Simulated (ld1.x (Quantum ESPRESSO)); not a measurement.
# Co: excitation energies, all-electron against RRKJ

| Item | Value |
| --- | --- |
| Element | cobalt |
| Generator | ld1.x (Quantum ESPRESSO) 7.5 |
| Type | norm-conserving RRKJ (Kleinman–Bylander form) |
| Functional | PBE |
| Relativity | scalar-relativistic |
| Frozen core | [Ne] |
| Valence charge | 17 |
| Reference configuration | 3s2 3p6 3d7 4s2 4p0 |
| Partial waves | 3s (bound): rc 0.95 bohr; 3p (bound): rc 1.15 bohr; 3d (bound): rc 0.75 bohr |
| Local potential | all-electron potential smoothed inside 0.95 bohr (lloc = -1) |
| Core correction | Bessel-smoothed model core inside 0.60 bohr |
| rho0 | 0.001 |

Occupied shells without a wave of their own: 4s. They enter only through the test configuration that unscreens the potential, and ld1.x also counts them in the model core charge.

Energies are relative to the spin-unpolarised reference configuration 3s2 3p6 3d7 4s2 4p0; without spin polarisation the order of configurations can differ from experiment. The frozen-core shift is the all-electron ΔE with the core orbitals held at their reference shape minus the fully relaxed ΔE.

ld1.x takes every shell without a wave as core, so the model core holds the 4s electrons as well and exchange and correlation see them twice. This cancels in the reference configuration, but the file is broken for other ones, and its errors say nothing about a proper core correction.

| valence configuration | charge | ΔE all-electron (eV) | error AE − PS (meV) | frozen-core shift (meV) |
| --- | --- | --- | --- | --- |
| 3s2 3p6 3d7 4s1 4p0 | +1 | 9.030 | -159 | +1.0 |
| 3s2 3p6 3d7 4s0 4p0 | +2 | 25.816 | -659 | +2.6 |
| 3s2 3p6 3d6 4s0 4p0 | +3 | 61.686 | -971 | -0.6 |
| 3s2 3p6 3d7 4s1.5 4p0 | +0.5 | 3.602 | -41 | +0.4 |
| 3s2 3p6 3d8 4s0 4p0 | +1 | 6.471 | -331 | +4.7 |
| 3s2 3p6 3d7.5 4s1.5 4p0 | 0 | -0.960 | -12 | +1.7 |
| 3s2 3p6 3d7 4s1 4p1 | 0 | 4.351 | -36 | +0.5 |

A variational frozen-core shift is positive and of second order in the change. This column holds negative values, so the frozen-core run of ld1.x carries numerical noise or an error of first order here, and the column gives no more than the rough size of the effect.

Run time: the run behind this took 2 s on one thread (processor not recorded).
